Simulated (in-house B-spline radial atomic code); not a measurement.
## Ionising Md IV (Md3+) with different functionals

Computed with a B-spline radial code for spherical atoms: scalar-relativistic (spin-free X2C) Hamiltonian, Fermi nucleus of rms radius 5.89206 fm, spin-polarised at highest spin, spherical fractional occupations for the functionals, and exact exchange of hybrids averaged over the configuration. The ionisation energy is the difference of two self-consistent energies, [Rn] 5f12 → [Rn] 5f11, without Breit or QED terms; ε is the level of the shell that loses the electron (its least bound occupied spin orbital). There is no spin-orbit coupling in this Hamiltonian.

| method | rung | ΔSCF (eV) | -ε(5f) (eV) |
| --- | --- | --- | --- |
| PBE0 | global hybrid | 42.56 | 37.23 |
| B3LYP | global hybrid | 42.65 | 36.76 |
| TPSSh | global hybrid | 42.72 | 35.69 |
| BHandHLYP | global hybrid | 41.81 | 39.35 |
| r2SCAN0 | global hybrid | 42.42 | 37.13 |
| B97-1 | global hybrid | 42.61 | 36.81 |
| HSE06 | range-separated hybrid | 42.52 | 36.78 |
| wB97X | range-separated hybrid | 42.39 | 39.60 |
| CAM-B3LYP | range-separated hybrid | 42.53 | 38.65 |
| LC-wPBE | range-separated hybrid | 42.68 | 39.90 |

(1) Among the functionals, which spreads more, the ΔSCF values or the orbital energies?

(2) How do they compare with the NIST value?

Results:

(1) The orbital energies: ΔSCF values span about 0.91 eV and the orbital energies 4.21 eV; here energy differences depend much less on the functional than eigenvalues do.

(2) NIST lists 40.0 eV ± 0.4 (semi-empirical, ground level to ground level). Errors run from +1.81 to +2.72 eV. The correlated functionals all miss on the same side by more than they spread, so the cause is common to them (spin-orbit coupling, Breit-QED terms, multiplet and fine-structure energies, or a listed next ion that isn't the cheapest removal here) and closeness doesn't rank the functionals.

Time and hardware: 10 timed runs behind this took 0.73 to 5.5 s of wall time each (median 1.1 s), on one thread (processor not recorded).
